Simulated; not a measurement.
C4H12O2Si, triplet, at the geometry of the source list (a higher spin typed on purpose: for a closed-shell molecule this is an excited state). Base run: SVWN5/def2-SVP.

The input:
Input:
```yaml
crystal:
  periodic: [false, false, false]
  atoms:
    - {symbol: C, position_ang: [-1.94590000, -1.39060000, 0.63670000]}
    - {symbol: O, position_ang: [-0.61890000, -0.95920000, 0.69300000]}
    - {symbol: Si, position_ang: [0.08070000, 0.34400000, -0.01650000]}
    - {symbol: C, position_ang: [-0.67850000, 1.98930000, 0.54080000]}
    - {symbol: C, position_ang: [0.01830000, 0.16000000, -1.91570000]}
    - {symbol: O, position_ang: [1.59490000, 0.39160000, 0.56900000]}
    - {symbol: C, position_ang: [2.54260000, -0.63650000, 0.62760000]}
    - {symbol: H, position_ang: [-2.02320000, -2.30800000, 1.22120000]}
    - {symbol: H, position_ang: [-2.25080000, -1.59430000, -0.39240000]}
    - {symbol: H, position_ang: [-2.61670000, -0.63810000, 1.05870000]}
    - {symbol: H, position_ang: [-1.71260000, 2.06540000, 0.21830000]}
    - {symbol: H, position_ang: [-0.14440000, 2.83910000, 0.13110000]}
    - {symbol: H, position_ang: [-0.66130000, 2.08130000, 1.62220000]}
    - {symbol: H, position_ang: [0.47580000, -0.77320000, -2.23740000]}
    - {symbol: H, position_ang: [0.54630000, 0.96850000, -2.41190000]}
    - {symbol: H, position_ang: [-1.00220000, 0.16450000, -2.28970000]}
    - {symbol: H, position_ang: [3.47000000, -0.21140000, 1.01520000]}
    - {symbol: H, position_ang: [2.19990000, -1.43250000, 1.29280000]}
    - {symbol: H, position_ang: [2.72610000, -1.05990000, -0.36300000]}
basis:
  gaussian:
    orbitals: def2-SVP
hamiltonian:
  xc: {name: SVWN5}
magnetization: {spin_polarized: true, initial_magnetization: 2}
```

Each row names what was changed in the base input (with any setting that the change needs).

| change | ΔE vs base (kcal/mol) | <S^2> |
|---|---|---|
| base | 0.000 | 2.001 |
| charge = 2; multiplicity = 3; reference = restricted open-shell | 388.5 | 2.000 |
| charge = 1; multiplicity = 2 | 49.27 | 0.751 |
| charge = 1; multiplicity = 4 | 228.7 | 3.753 |
| charge = -1; multiplicity = 2; reference = restricted open-shell | -100.5 | 0.750 |
| charge = 0; multiplicity = 1 | -154.0 | 0.000 |
| charge = 2; multiplicity = 3 | 387.9 | 2.003 |
| charge = -1; multiplicity = 2 | -100.6 | 0.750 |
| charge = 0; multiplicity = 5 | 179.5 | 6.002 |
| charge = 0; multiplicity = 7 | 380.6 | 12.003 |
| charge = 0; multiplicity = 7; reference = restricted open-shell | 381.4 | 12.000 |
| reference = restricted open-shell | 0.235 | 2.000 |

All states are at the same geometry, so the differences are vertical. Another spin state of an ion may lie lower. Anions depend strongly on diffuse functions, and one that lies above the neutral species isn't bound at this level. A row whose <S^2> is well above S(S+1) is a mixture of spin states.
